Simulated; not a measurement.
Results of a calculation; reference values are marked as such.
Polarisability of neutral chlorine, [Ne] 3s2 3p5, at imaginary frequency. Level of theory: scalar-relativistic Kohn-Sham, LDA (Slater exchange, VWN5 correlation), spin-polarised, spherical densities, finite nucleus; open shells are filled with parallel spins first; Fermi nuclear charge, rms radius 3.3654 fm (a radial shooting solver on a logarithmic mesh with Libxc functionals). Response by self-consistent Sternheimer equations with the Hartree and adiabatic LDA kernel, the relativistic mass of each level held fixed and spin-orbit coupling left out.

w (hartree),alpha1(iw) (bohr^3)
0.00266,15.83
0.0143,15.81
0.0360,15.74
0.0697,15.49
0.118,14.92
0.186,13.81
0.280,12.03
0.413,9.657
0.605,6.998
0.892,4.498
1.35,2.525
2.12,1.224
3.59,0.5050
6.94,0.1703
17.5,0.03750

Static values: alpha1 = 15.83 bohr^3 (2.346 angstrom^3; uncoupled 23.74). C6 = 100.7, triple-dipole C9 = 1153 atomic units. One-pole (London) frequency 4 C6 / (3 alpha1^2) = 0.536 hartree, against 0.304 for minus the highest occupied eigenvalue. Recommended static value: 14.6 bohr^3 (Schwerdtfeger and Nagle, 2023 table).

Timing: the run behind this needed 0.97 s (wall time) on one thread (processor not recorded).
